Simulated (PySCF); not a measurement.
# How methods differ on the ionisation energy of Sg⁸²⁺

Sg⁸²⁺ [Ar] 3d6 [3d3/2^4 3d5/2^2, M_J = 4] → Sg⁸³⁺ [Ar] 3d5 [3d3/2^4 3d5/2^1, M_J = 5/2], as a difference of total energies. Computed with PySCF 2.14 in an even-tempered Gaussian basis (14 s from 35 bohr⁻², ratio 2.8; 13 p from 45 bohr⁻², ratio 2.8; 8 d from 45 bohr⁻², ratio 2.8; 3 f from 150 bohr⁻², ratio 3), with the two-component X2C-1e Hamiltonian. Correlated levels: [Ne] frozen; the 58 highest virtual spinors dropped. "Screened" scales the spin-orbit matrix elements by Boettger's factors to mimic the two-electron term; Breit and QED terms are absent.

| method | ionisation energy (eV) |
| --- | --- |
| GHF (spin-free) | 11640.9 |
| GMP2 (spin-free) | 11642.0 |
| GHF (screened spin-orbit) | 11512.0 |
| GMP2 (screened spin-orbit) | 11511.8 |

Breit and QED terms and the two-electron picture change are absent.

The spin-free rows relax to the high-spin LS determinant and lack the spin-orbit shift.

The labels give the starting determinants; with spin-orbit coupling the two ends relaxed to ⟨J²⟩ = 20.00, ⟨L²⟩ = 14.33, ⟨S²⟩ = 2.84 and ⟨J²⟩ = 8.75, ⟨L²⟩ = 7.63, ⟨S²⟩ = 2.76.

For comparison: 11510 ± 170 eV (theoretical estimate listed by NIST; NIST Atomic Spectra Database, ionization energies).
